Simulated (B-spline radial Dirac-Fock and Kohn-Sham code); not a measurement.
# The Cf-like isoelectronic sequence (98 electrons), Z = 98 to 103

Model: Dirac-Fock energy differences between relaxed states, corrected for Breit and QED terms. Program: a B-spline atomic structure program. Binding energies in eV, tabulated ground configurations. Electron correlation is not included.

```
 ion  configuration   3d5/2   4d3/2  5d3/2  5d5/2  outermost level  NIST ionisation energy
  Cf  [Rn] 5f10 7s2  4253.5  1000.2  145.5  133.0        5.19 (7s)                6.281878
 Es⁺  [Rn] 5f11 7s1  4382.3  1044.7  159.0  145.6       11.38 (7s)              12.2 ± 0.4
Fm²⁺      [Rn] 5f12  4513.7  1091.0  173.7  159.4       23.38 (5f)              23.2 ± 0.4
Md³⁺      [Rn] 5f12  4657.0  1147.9  197.8  182.5       40.70 (5f)                40 ± 0.4
No⁴⁺      [Rn] 5f12       ?       ?      ?      ?                ?                       ?
Lr⁵⁺      [Rn] 5f12  4954.5  1269.8  251.5  234.0       80.80 (5f)                  80 ± 2
```

Task: Fill in the row of No⁴⁺.

Result: 3d5/2 4804.0, 4d3/2 1207.6, 5d3/2 223.8, 5d5/2 207.4, outermost 59.90 (5f), NIST 60 ± 1.9 eV.

NIST's values are for the lowest levels; a dash marks a value that is missing or belongs to another shell. Their kind here: measured, semi-empirical, theoretical. Where a p, d or f shell is open in either ion the computed value averages over both j values and all terms, while the table refers to the lowest levels; that difference holds spin-orbit splitting (largest in heavy or highly charged ions), term energies where several electrons share open shells, and correlation, and it can reach 10 % or more.
